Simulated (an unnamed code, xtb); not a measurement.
One start, two levels: C3H9SSi (intended: SMILES C[Si](C)(C)[S]), flat 2D drawing taken as the geometry.

```xyz
14

C     -0.3866    -1.3564     1.4619
Si    -0.4903     0.0890     0.1352
C     -0.5940     1.5343    -1.1914
C      1.3753    -0.2495    -0.3793
S     -2.3558     0.4274     0.6498
H     -0.3293    -2.1546     2.1945
H     -1.4168    -1.1695     1.7461
H      0.6448    -1.6397     1.2688
H     -0.6512     2.3329    -1.9245
H     -1.6248     1.7213    -0.9071
H      0.4219     1.4460    -1.5629
H      2.4052    -0.4364    -0.6634
H      1.4440     0.5197    -1.1409
H      1.5577    -1.0644     0.3131
```
Charge 0, spin multiplicity 2.

With GFN2-xTB (xtb 6.7.1) the first stationary point (minimum) lies 318.6 kcal/mol below the start; the intended bonds are there; point group C3v.

Q: What does PBE0/def2-TZVP, unrestricted as run in the unnamed code give from the same start?

A: A different structure: the first stationary point (very flat minimum (lowest mode 14 cm⁻¹; its symmetry is not resolved)) lies 297.4 kcal/mol below the start; it ends as a complex of C2H6SSi + CH3 (closest contact H7···H14 2.7 Å); point group C1.
Distances (Å): C1–H6 1.081, C1–H7 1.082, C1–H8 1.081, Si2–C3 1.860, Si2–C4 1.858, Si2–S5 1.950, C3–H9 1.094, C3–H10 1.089, C3–H11 1.095, C4–H12 1.095, C4–H13 1.095, C4–H14 1.090; angles (°): H6–C1–H7 120.2, H6–C1–H8 119.5, H7–C1–H8 120.2, C3–Si2–C4 110.8, C3–Si2–S5 124.3, C4–Si2–S5 124.9, Si2–C3–H9 110.3, Si2–C3–H10 111.0, Si2–C3–H11 110.2, H9–C3–H10 109.2, H9–C3–H11 107.0, H10–C3–H11 109.1, Si2–C4–H12 110.2, Si2–C4–H13 110.1 (the first ones only); closest contact between the pieces: H7···H14 2.71. The run left the plane of its flat start without a push: numerical noise or an electronic solution of lower symmetry broke it.
GFN2-xTB: This xTB method has no spin polarisation; the multiplicity only sets the occupations.
PBE0: Another start of this set ends 39.7 kcal/mol lower at this level (the intended structure, SMILES C[Si](C)(C)[S]; Cs).
PBE0: <S²> = 0.75.
PBE0: Which piece holds the spin is not read from the run.
PBE0: Distances between the pieces and their soft modes are only loosely converged. Bonds are judged by distance (1.2 times the sum of covalent radii, 1.32 for bridging hydrogen, 1.5 where pieces are held stiffly; atoms across a flat four-ring of two O, N, S or halogen bridges, and doubly bridged s-block atoms, are not joined).
